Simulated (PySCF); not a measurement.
One change at a time: excitation energies

Method: TDDFT CAM-B3LYP/def2-SVPD, vertical, gas phase, core orbitals frozen in the response (PySCF 2.14.0, density-fitted response routines). Geometries: GFN2-xTB; one conformer of each isolated species. Triplets are in the Tamm–Dancoff approximation.

Parent: `C#C[Si@H](F)C#CC`, with lowest singlet excitation energy 5.70 eV, lowest triplet energy 4.90 eV, mean static polarisability 80.5 au, HOMO energy -9.37 eV, S1–T1 gap 0.80 eV. Its spectrum: 217 nm (f 0.001); 208 nm (f 0.003); 205 nm (f 0.008); 199 nm (f 0.001); 196 nm (f 0.001).

How do these changes move the values? H on Si replaced by NH2 (`C#C[Si@](N)(F)C#CC`); H on Si replaced by SCH3 (`C#C[Si@](F)(C#CC)SC`); H on Si replaced by Cl (`C#C[Si@](F)(Cl)C#CC`); H on Si replaced by ethynyl (`C#C[Si](F)(C#C)C#CC`); H on Si replaced by OSiH3 (`C#C[Si@](F)(C#CC)O[SiH3]`); H on Si replaced by F (`C#C[Si](F)(F)C#CC`).

```csv
change,SMILES,Δ S1 (eV),Δ T1 (eV),Δ α (au),Δ HOMO (eV),Δ S1−T1 (eV)
H on Si replaced by NH2,C#C[Si@](N)(F)C#CC,+0.03,+0.03,+7.5,+0.38,0.00
H on Si replaced by SCH3,C#C[Si@](F)(C#CC)SC,-0.69,-0.15,+32.6,+1.10,-0.54
H on Si replaced by Cl,C#C[Si@](F)(Cl)C#CC,+0.06,-0.02,+12.3,-0.18,+0.07
H on Si replaced by ethynyl,C#C[Si](F)(C#C)C#CC,-0.07,-0.02,+20.2,-0.01,-0.05
H on Si replaced by OSiH3,C#C[Si@](F)(C#CC)O[SiH3],+0.19,+0.05,+26.1,+0.01,+0.14
H on Si replaced by F,C#C[Si](F)(F)C#CC,+0.07,-0.01,-2.1,-0.32,+0.09
```

S1 falls most with H on Si replaced by SCH3 (-0.69 eV), and it rises most with H on Si replaced by OSiH3 (+0.19 eV). S1 is simply the lowest singlet of each species and needn't be the same kind of state throughout. Over these 6 changes the shifts of S1 and of the HOMO–LUMO gap correlate with r = 0.99.

Lowest levels of each derivative:
- `C#C[Si@](N)(F)C#CC`: 5.73 eV (f 0.001); 6.01 eV (f 0.001); 6.08 eV (f 0.001)
- `C#C[Si@](F)(C#CC)SC`: 5.01 eV (f 0.004); 5.71 eV (f 0.007); 5.82 eV (f 0.010)
- `C#C[Si@](F)(Cl)C#CC`: 5.76 eV (f 0.000); 6.00 eV (f 0.001); 6.05 eV (f 0.000)
- `C#C[Si](F)(C#C)C#CC`: 5.63 eV (f 0.000); 5.92 eV (f 0.001); 5.93 eV (f 0.011)
- `C#C[Si@](F)(C#CC)O[SiH3]`: 5.89 eV (f 0.000); 6.10 eV (f 0.000); 6.14 eV (f 0.000)
- `C#C[Si](F)(F)C#CC`: 5.77 eV (f 0.000); 6.04 eV (f 0.000); 6.06 eV (f 0.000)

Run times: 7 timed runs behind this (TDDFT CAM-B3LYP/def2-SVPD; inputs of 12 to 16 atoms) took 55 s to 2.6 min of wall time each (median 81 s), on one thread of Arm Neoverse N1 or Arm Neoverse V2. The hosts were shared with other jobs.
